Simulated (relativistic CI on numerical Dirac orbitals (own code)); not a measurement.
Calculated at this level of theory: Dirac-Coulomb-Breit CI, separate exchange-only KLI orbitals for each configuration, model QED, unscaled Slater integrals (own radial code, finite nucleus).

The strongest absorption lines from the ground level of an ion, among the configurations computed and to levels below about 436 eV (vacuum wavelength in Å, gf): 38.529 (0.54), 39.181 (2.2), 55.453 (4.3), 55.459 (3.1), 55.472 (7.1), 70.145 (1.2), 84.301 (5.4), 85.929 (2.7).

(1) Which ion is it?
A. Lr36+
B. Pa24+
C. Fm33+
D. Bk30+

## Answers

(1) D. Bk30+ has 67 electrons and the ground level 4f¹⁴5s²5p⁵ ²P°3/2; the strongest line goes to 4f¹⁴5s²5p⁴5d ²D5/2. The pattern of lines fixes the number of electrons, and along that sequence the line energies rise steadily with the charge (about as its square where n changes within one kind of shell, about linearly where n is kept but much faster in heavy ions where fine structure, which grows about as Z⁴, sets the gap, and irregularly where shells cross), which fixes Z. Configurations outside the model, such as inner-shell arrays, can give stronger lines. At this charge energies of transitions that change n are usually good to better than 1 %, and those within a shell (Δn = 0) to a few per cent.

LS names give the leading component of a level, which can be under half, so a name can repeat, a term be missing and a line seem to break the LS rules.

Timing: the run behind this took 0.85 s on one thread of Intel Xeon 6975P-C (Granite Rapids). The host was shared with other jobs, which can slow a run.
